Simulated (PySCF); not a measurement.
Bonds: B1-C2 1.567 Å, B1-C6 1.568 Å, B1-Si10 2.035 Å. C2 carries H3, H4, H5; C6 carries H7, H8, H9; Si10 carries H11, H12, H13.

Geometry: PBE0-D3(BJ)/def2-SVP; GIAO absolute shieldings from PySCF, gas phase, non-relativistic, averaged over equivalent atoms.

At B3LYP/pcSseg-1 (120 basis functions, 12 s wall time on 1 thread of an Arm Neoverse N1, shared host):
```json
{"atoms": "B1", "σ (ppm)": "-12.3"}
{"atoms": "C2/C6", "σ (ppm)": "156.7"}
{"atoms": "H11/H12/H13", "σ (ppm)": "27.93"}
{"atoms": "H3/H4/H5/H7/H8/H9", "σ (ppm)": "29.99"}
{"atoms": "Si10", "σ (ppm)": "442.3"}
```

Problem. What do these become at PBE0/pcSseg-1?

Solution. 
```json
{"atoms": "B1", "σ at PBE0/pcSseg-1": "-8.3", "change": "+4.0"}
{"atoms": "C2/C6", "σ at PBE0/pcSseg-1": "161.1", "change": "+4.4"}
{"atoms": "H11/H12/H13", "σ at PBE0/pcSseg-1": "27.73", "change": "-0.20"}
{"atoms": "H3/H4/H5/H7/H8/H9", "σ at PBE0/pcSseg-1": "29.82", "change": "-0.17"}
{"atoms": "Si10", "σ at PBE0/pcSseg-1": "455.5", "change": "+13.2"}
```

The largest change is at Si10 (silicon bonded to B, 3 H). Cost: 120 basis functions, 20 s wall time on 1 thread of an Arm Neoverse N1, shared host.

A carbon bonded to boron is broadened by the quadrupolar boron nucleus and is often missing from a measured spectrum.
